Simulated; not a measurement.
Am75+, 20 electrons, occupied as [Ar] 3d2 (the NIST ground configuration). Calculated with a radial shooting solver on a logarithmic mesh with Libxc functionals: Dirac Kohn-Sham, relativistic LDA (MacDonald-Vosko exchange, VWN5 correlation), spin-unpolarised, spherical densities, finite nucleus; open shells fill j = l - 1/2 first; Fermi nuclear charge, rms radius 5.9048 fm.

Unscreened Slater integrals over Kohn-Sham orbitals (cm^-1). Large and small components are both included. Empty in this configuration: 3d5/2.

| integral | value |
|---|---|
| F0(3d3/2,3d3/2) | 1655400 |
| F2(3d3/2,3d3/2) | 847580 |
| F0(3d3/2,3p3/2) | 1493200 |
| F2(3d3/2,3p3/2) | 692330 |
| G1(3d3/2,3p3/2) | 686430 |
| G3(3d3/2,3p3/2) | 466800 |
| F0(3d3/2,3p1/2) | 1601400 |
| G1(3d3/2,3p1/2) | 868350 |
| F0(3d3/2,3s1/2) | 1537500 |
| G2(3d3/2,3s1/2) | 603760 |
| F0(3d3/2,3d5/2) | 1622500 |
| F2(3d3/2,3d5/2) | 836030 |
| G2(3d3/2,3d5/2) | 806750 |
| G4(3d3/2,3d5/2) | 522560 |
| F0(3p3/2,3p3/2) | 1401000 |
| F2(3p3/2,3p3/2) | 690200 |
| F0(3p3/2,3p1/2) | 1482400 |
| G2(3p3/2,3p1/2) | 676130 |
| F0(3p3/2,3s1/2) | 1433200 |
| G1(3p3/2,3s1/2) | 916170 |
| F0(3p3/2,3d5/2) | 1469400 |
| F2(3p3/2,3d5/2) | 697150 |
| G1(3p3/2,3d5/2) | 711020 |
| G3(3p3/2,3d5/2) | 484030 |
| F0(3p1/2,3p1/2) | 1588300 |
| F0(3p1/2,3s1/2) | 1523000 |
| G1(3p1/2,3s1/2) | 921160 |
| F0(3p1/2,3d5/2) | 1571500 |
| G3(3p1/2,3d5/2) | 561230 |
| F0(3s1/2,3s1/2) | 1472300 |
| F0(3s1/2,3d5/2) | 1512100 |
| G2(3s1/2,3d5/2) | 617110 |
| F0(3d5/2,3d5/2) | 1592300 |
| F2(3d5/2,3d5/2) | 827640 |
| F4(3d5/2,3d5/2) | 536550 |

Time and hardware: the run behind this took 0.06 s (wall time) on one thread (processor not recorded).
